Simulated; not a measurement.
Ideal-gas functions of CH₃AlFN (`F[CH]1[NH][AlH]1`) at 400 K and 1 bar, from a frequency run at PBE0-D4/def2-TZVP.

Molar mass 75.02 g/mol, point group C1 (symmetry number 1), electronic degeneracy 1, moments of inertia 34.072, 112.933, 132.63 u Å². Harmonic wavenumbers (cm⁻¹, unscaled): 240, 403, 477, 493, 565, 664, 779, 953, 1041, 1089, 1234, 1349, 1986, 3084, 3588.

Use S(trans) = R[1.5 ln M + 2.5 ln T − 1.1517]; rotational temperatures θ = 24.2544 K / I; S(rot) = R[ln(√π/σ · √(T³/θAθBθC)) + 1.5]; for each mode x = 1.438777 ν̃/T, S = R[x/(eˣ − 1) − ln(1 − e⁻ˣ)] and H = RT x/(eˣ − 1); 1 cm⁻¹ = 0.0119627 kJ/mol; R = 8.31446 J/(mol·K).

**Question.** By hand: the entropy, in J/(mol·K).

**Answer.** Translation 168.8. Rotation: θ = 0.7119, 0.2148, 0.1829 K, giving 106.8. Vibration, mode by mode: 9.79, 5.92, 4.78, 4.56, 3.72, 2.81, 2.03, 1.23, 0.95, 0.83, 0.54, 0.38, 0.05, 0.00, 0.00, in all 37.6. Electronic 0.0. Sum 313.2 J/(mol·K).

**Question.** By hand: H − E and G − E in kJ/mol, counted from the electronic energy.

**Answer.** Zero-point energy ½ × 17945 × 0.0119627 = 107.3; thermal vibration 9.7; translation, rotation and pV give 4 RT = 13.3. H − E = 130.3 kJ/mol, and G − E = 130.3 − 400 × 313.2/1000 = 5.0 kJ/mol.

Vibration gives 12 % of the entropy. The sum counts one conformer and one mirror image; others add a mixing term.

Wall-clock times of runs on this molecule (7 atoms): PBE0-D4/def2-TZVP relaxation, 32 s; PBE0-D4/def2-TZVP vibrational analysis, 94 s. They ran on 2 threads of Intel Xeon Platinum 8259CL. The hosts were shared with other jobs. The program was a development build.
